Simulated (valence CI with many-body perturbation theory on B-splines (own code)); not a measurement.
## Energy levels of Fl101+

Computed by configuration interaction combined with many-body perturbation theory (CI+MBPT): three valence electrons over a frozen Dirac-Fock core [Ne], a basis of 11 s, 11 p, 10 d, 8 f, 5 g, 2 h functions for each j, with the one-electron correlation potential Σ1 (screened to all orders), the two-electron term Σ2, the three-electron term Σ3, Breit, model QED; selected single and double excitations, second order for the rest, scaled by the run's own slope (own B-spline code, finite nucleus).

The last digits are not significant, and no measured levels were compared; by estimate large intervals hold to a few tenths of a per cent, small ones and those within an open d or f shell to about a per cent. The start configuration was taken from a lighter ion of the sequence.

Levels 136 to 167 of 167, with energies above the lowest level, (3s^2 3p1/2) J=1/2. "Leading %" is the weight of the configuration and term that name the level; weights of strongly mixed levels are sums over their largest components and can fall short, so below about 35 % the name and the second component can differ from the true leading terms, or belong to a minority configuration. In the jj column 3d3/2^4 stands for four electrons in 3d with j = 3/2. Lifetimes count E1, E2, E3, M1 and M2 decay at the calculated energies, and are blank where another channel may lead or the interval is too uncertain; long ones can be off by a factor of two.

| No. | Configuration | Term | J | E (eV) | Leading % | Lifetime | Second component | Leading jj |
| --- | --- | --- | --- | --- | --- | --- | --- | --- |
| 136 | 3s 3p 4f | 2G | 7/2 | 11850 | 38 | 593 as | 35 % 3s 3p 4f 4G | 3s 3p1/2 4f5/2 (100 %) |
| 137 | 3s 3p 4f | 2F | 5/2 | 11858 | 29 | 591 as | 26 % 3s 3p 4f 2D | 3s 3p1/2 4f5/2 (100 %) |
| 138 | 3d3 | 2D | 3/2 | 11860 | 44 | 2.35 fs | 36 % 3d3 4F | 3d3/2^3 (100 %) |
| 139 | 3s 3p 4f | 4F | 3/2 | 11876 | 21 | 1.15 fs | 18 % 3p2 4d 2D | 3p1/2^2 4d3/2 (54 %) |
| 140 | 3s 3p 4f | 4D | 7/2 | 11936 | 34 | 636 as | 27 % 3s 3p 4f 4F | 3s 3p1/2 4f7/2 (100 %) |
| 141 | 3s 3p 4f | 2G | 9/2 | 11963 | 43 | 635 as | 31 % 3s 3p 4f 4G | 3s 3p1/2 4f7/2 (100 %) |
| 142 | 3s 3p 4f | 2G | 7/2 | 11969 | 38 | 638 as | 30 % 3s 3p 4f 2F | 3s 3p1/2 4f7/2 (100 %) |
| 143 | 3s 3p 4f | 2D | 5/2 | 11969 | 43 | 642 as | 28 % 3s 3p 4f 2F | 3s 3p1/2 4f7/2 (99 %) |
| 144 | 3p 3d2 | 4G° | 9/2 | 12029 | 61 | 3.22 fs | 21 % 3p 3d2 2G° | 3p3/2 3d3/2 3d5/2 (100 %) |
| 145 | 3p 3d2 | 4F° | 7/2 | 12040 | 33 | 3.14 fs | 24 % 3p 3d2 4D° | 3p3/2 3d3/2 3d5/2 (100 %) |
| 146 | 3p 3d2 | 2H° | 11/2 | 12058 | 76 | 3.36 fs | 24 % 3p 3d2 4G° | 3p3/2 3d3/2 3d5/2 (100 %) |
| 147 | 3p 3d2 | 2F° | 5/2 | 12062 | 35 | 3.12 fs | 26 % 3p 3d2 4P° | 3p3/2 3d3/2 3d5/2 (100 %) |
| 148 | 3p 3d2 | 4D° | 3/2 | 12063 | 45 | 3.08 fs | 38 % 3p 3d2 2D° | 3p3/2 3d3/2 3d5/2 (100 %) |
| 149 | 3p 3d2 | 2S° | 1/2 | 12064 | 40 | 3.06 fs | 25 % 3p 3d2 4P° | 3p3/2 3d3/2 3d5/2 (100 %) |
| 150 | 3p 3d2 | 4D° | 5/2 | 12064 | 50 | 3.12 fs | 25 % 3p 3d2 4P° | 3p3/2 3d3/2 3d5/2 (100 %) |
| 151 | 3p 3d2 | 2G° | 7/2 | 12071 | 43 | 3.20 fs | 19 % 3p 3d2 4D° | 3p3/2 3d3/2 3d5/2 (100 %) |
| 152 | 3p 3d2 | 2G° | 7/2 | 12092 | 38 | 3.15 fs | 24 % 3p 3d2 4F° | 3p3/2 3d3/2 3d5/2 (100 %) |
| 153 | 3p 3d2 | 2D° | 5/2 | 12093 | 45 | 3.10 fs | 20 % 3p 3d2 4D° | 3p3/2 3d3/2 3d5/2 (100 %) |
| 154 | 3p 3d2 | 2G° | 9/2 | 12098 | 69 | 3.23 fs | 18 % 3p 3d2 2H° | 3p3/2 3d3/2 3d5/2 (100 %) |
| 155 | 3p 3d2 | 2P° | 3/2 | 12101 | 33 | 3.05 fs | 30 % 3p 3d2 4S° | 3p3/2 3d3/2 3d5/2 (100 %) |
| 156 | 3p 3d2 | 2D° | 3/2 | 12118 | 55 | 3.11 fs | 17 % 3p 3d2 4P° | 3p3/2 3d3/2 3d5/2 (100 %) |
| 157 | 3p2 4d | 2D | 5/2 | 12119 | 38 | 1.31 fs | 17 % 3p2 4d 2F | 3p1/2^2 4d5/2 (98 %) |
| 158 | 3p 3d2 | 2F° | 5/2 | 12125 | 72 | 3.11 fs | 18 % 3p 3d2 2D° | 3p3/2 3d3/2 3d5/2 (100 %) |
| 159 | 3p 3d2 | 2P° | 1/2 | 12133 | 72 | 3.10 fs | 13 % 3p 3d2 4D° | 3p3/2 3d3/2 3d5/2 (100 %) |
| 160 | 3p2 4f | 2F° | 5/2 | 12197 | 43 | 597 as | 29 % 3p2 4f 4G° | 3p1/2^2 4f5/2 (99 %) |
| 161 | 3p2 4f | 2F° | 7/2 | 12312 | 38 | 638 as | 17 % 3p2 4f 4F° | 3p1/2^2 4f7/2 (99 %) |
| 162 | 3d3 | 4F | 5/2 | 12436 | 76 | 3.51 fs | 21 % 3d3 2D | 3d3/2^2 3d5/2 (100 %) |
| 163 | 3d3 | 2H | 9/2 | 12446 | 52 | 3.67 fs | 40 % 3d3 2G | 3d3/2^2 3d5/2 (100 %) |
| 164 | 3d3 | 4P | 3/2 | 12447 | 38 | 3.47 fs | 36 % 3d3 4F | 3d3/2^2 3d5/2 (100 %) |
| 165 | 3d3 | 2G | 7/2 | 12451 | 51 | 3.58 fs | 27 % 3d3 2F | 3d3/2^2 3d5/2 (100 %) |
| 166 | 3d3 | 4P | 1/2 | 12457 | 54 | 3.44 fs | 46 % 3d3 2P | 3d3/2^2 3d5/2 (100 %) |
| 167 | 3d3 | 2D | 5/2 | 12504 | 56 | 3.48 fs | 25 % 3d3 2F | 3d3/2^2 3d5/2 (100 %) |

Where two levels of one J and parity lie close, their mixing, g and order are uncertain.

Run time: the run behind this took 77 s (wall time) on one thread of Arm Neoverse V1. The host was shared, so the time is rough.
